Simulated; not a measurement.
## Reading a saddle point

A first-order saddle point of SnH$_{6}$O, singlet, PBE0-D4/def2-TZVP, with one imaginary mode of 1327i cm⁻¹:

Sn1  (-0.633, 0.135, -0.518)
H2  (-0.099, 0.792, 1.406)
H3  (-0.222, -0.819, -1.891)
H4  (-2.141, -0.376, 0.078)
H5  (-0.512, 1.770, -0.990)
H6  (0.655, 0.075, 1.228)
O7  (1.028, -0.808, 0.524)
H8  (1.922, -0.769, 0.163)
(Å)

Basis: def2-TZVPP and def2-QZVPP; cores frozen in the correlated methods. Filled d shells of the heavier atoms are correlated. Core potentials replace the inner electrons of the atoms past krypton. The def2 sets are not built for correlating such inner shells, so the correlated values are less sure here. Extrapolation: Hartree–Fock as exp(−7.88 √X), correlation as X^−2.97.

(1) Which contacts change along the imaginary mode, and what lies on either side? (A judgement: the text doesn't fix the answer.)

(2) Which side is lower, and how far does the saddle lie above each? (Judge from chemistry; the value comes from the calculation.)

T1 diagnostic: at most 0.015.

Answers

(1) Computed: The step is SnH₄ + H₂O → SnH₄O ([OH][SnH3]) + H₂, with the molecules in contact on both sides. Shortening one way: Sn1–O7, H2–H6; lengthening the same way: Sn1–H2, H6–O7.
```json
{"pair": "Sn1–O7", "one side (Å)": "3.15", "saddle (Å)": "2.18", "other side (Å)": "1.97"}
{"pair": "H2–H6", "one side (Å)": "3.02", "saddle (Å)": "1.06", "other side (Å)": "0.75"}
{"pair": "Sn1–H2", "one side (Å)": "1.70", "saddle (Å)": "2.10", "other side (Å)": "4.55"}
{"pair": "H6–O7", "one side (Å)": "0.96", "saddle (Å)": "1.19", "other side (Å)": "2.48"}
```

(2) The calculation gives: The side with Sn1–H2, H6–O7 short is lower by 0.101 eV; the saddle lies 1.700 eV above it and 1.599 eV above the other (CCSD(T) at an estimated basis limit (MP2 extrapolated from triple and quadruple zeta, plus CCSD(T) − MP2 in triple zeta); electronic energies).

Labels in which every atom is bracketed show which atoms are joined, not bond orders.

For scale, one of the runs: CCSD(T)/def2-TZVPP, 165 basis functions, launched by `dft run in.yaml --threads 2 --pin off --events-out ev --progress --plain --max-ram 4352MiB`. Hardware: 2 CPU threads of an Arm Neoverse N1, shared host. Wall time 74 s; peak host memory 1.5 GiB.
